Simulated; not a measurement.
Input:

```yaml
crystal:
  periodic: [false, false, false]
  atoms:
    - { symbol: Zn, position_ang: [-0.9523, 0.6094, -0.5167] }
    - { symbol: O, position_ang: [0.5579, 0.1892, 1.0223] }
    - { symbol: C, position_ang: [1.4921, -0.5302, 1.7599] }
    - { symbol: C, position_ang: [-1.471, -0.2667, -2.2646] }
    - { symbol: H, position_ang: [0.1962, 1.4105, 1.1454] }
    - { symbol: H, position_ang: [-0.4156, 2.0775, 0.7584] }
    - { symbol: H, position_ang: [2.4906, -0.0836, 1.6648] }
    - { symbol: H, position_ang: [1.2143, -0.5547, 2.8225] }
    - { symbol: H, position_ang: [1.539, -1.5605, 1.391] }
    - { symbol: H, position_ang: [-1.7982, -1.2874, -2.1081] }
    - { symbol: H, position_ang: [-2.2586, 0.276, -2.7714] }
    - { symbol: H, position_ang: [-0.5944, -0.2794, -2.9035] }
basis:
  gaussian: { orbitals: def2-SVP }
hamiltonian:
  xc: revpbe
  dispersion: d4
relax:
  f_tol: 0.15
  max_steps: 25
  restrain:
    - { distance: [0, 5], at: 2.83, k: 30.0 }
    - { distance: [4, 1], at: 2.27, k: 30.0 }
    - { distance: [0, 1], at: 1.88, k: 30.0 }
    - { distance: [4, 5], at: 0.62, k: 30.0 }
```

Launched with:

```bash
$ dft run input.yaml --threads 2 --pin off --max-ram 3072MiB --backend cpu --events-out ev --progress --plain --runs-dir out
```

Hardware: 2 threads of Intel(R) Xeon(R) 6975P-C (Granite Rapids), with other jobs on the host.

**Question.** Roughly how long does this run take, and how much memory?

**Answer.** 21 s, with a peak of 0.18 GiB, for 18 ionic steps.
